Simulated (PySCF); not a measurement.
## Correlation energy of S⁺ (sulfur, charge +1)

[Ne] 3s1 3p4, high-spin 4P determinant (an excited configuration). Calculation: PySCF 2.14, in dyall-acv3z (19s12p6d4f, 113 functions); scalar relativity by spin-free X2C-1e. Frozen: [Ne]; 5 electrons correlated; the 23 highest virtual orbitals of each spin left out.

```tsv
level	correlation energy (mhartree)
CCSD	-130.49
(T)	-8.95
CCSD(T)	-139.44
```

Diagnostics: T1 = 0.019, D1 = 0.0506, largest double amplitude 0.202.

Is a single reference adequate?

Not fully. A double-excitation amplitude exceeds 0.15, a sign of near-degeneracy.
